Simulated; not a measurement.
`[SiH]O[SiH3]` + `O[SiH](F)[SiH3]` → `F[SiH]([SiH3])O[SiH3]` + `O[SiH]` at 298.15 K and 1 bar (ligand exchange at the Si–O bond).

Calculated with an electronic-structure code (gas phase, PBE0-D4/def2-TZVP geometries, no zero-point term in ΔE). CBS: MP2 limit from def2 TZ/QZ plus the TZ coupled-cluster correction, frozen cores. This one scheme is used for every species. Each species was taken in one conformer, which may not be the lowest.

```tsv
species	CCSD(T)/CBS energy (Eh)	H − E (kJ/mol)	S (J/(mol·K))
`[SiH]O[SiH3]`	-655.75389	112.0	306.5
`O[SiH](F)[SiH3]`	-756.23815	153.8	340.1
`F[SiH]([SiH3])O[SiH3]`	-1046.55730	202.3	411.5
`O[SiH]`	-365.43832	65.7	241.9
```

H − E and S are ideal-gas, rigid-rotor, harmonic terms from PBE0-D4/def2-TZVP, for one conformer and one mirror image of each species. 1 Eh = 2625.50 kJ/mol, R = 8.31446 J/(mol·K).

By hand: ΔE, ΔH, ΔS and ΔG.

ΔE = (-1046.55730) + (-365.43832) − (-655.75389) − (-756.23815) = -0.00358 Eh = -9.4 kJ/mol. Δ(H − E) = 202.3 + 65.7 − 112.0 − 153.8 = 2.2, so ΔH = -7.2 kJ/mol. ΔS = 411.5 + 241.9 − 306.5 − 340.1 = 6.8 J/(mol·K). ΔG = -7.2 − 298.15 × (6.8)/1000 = -9.2 kJ/mol.

By hand: the equilibrium constant, and the temperature at which ΔG would vanish if ΔH and ΔS stayed fixed.

log₁₀ K = −ΔG/(RT ln 10) = 1.6. ΔH and −TΔS have one sign here, so there is no such temperature.

The number of gas molecules stays the same, so ΔS is small and ΔH decides. A doubt of 5 kJ/mol in ΔE shifts log₁₀ K by 0.9 here. Other conformers and mirror images would add mixing entropy, several J/(mol·K) or more a flexible species. Modes under 60 cm⁻¹, often nearly free rotors, make the harmonic entropy too high. These are equilibria of isolated gas molecules and say nothing of rates. Largest T1 diagnostic: 0.016 (customary marks: 0.02 for closed shells, 0.045 for open ones).

ΔS is within the doubt of such terms, so its sign, and with it that verdict, could turn.

Wall-clock times of runs on species here (4 to 12 atoms): PBE0-D4/def2-TZVP relaxation (4 runs), 2.1 s to 7.6 min each; PBE0-D4/def2-TZVP vibrational analysis (4 runs), 6 s to 5 min each. They ran on 2 to 4 threads of Arm Neoverse V1 or Arm Neoverse V2 (where recorded). Some hosts were shared, so the times are rough. The program was a development build.
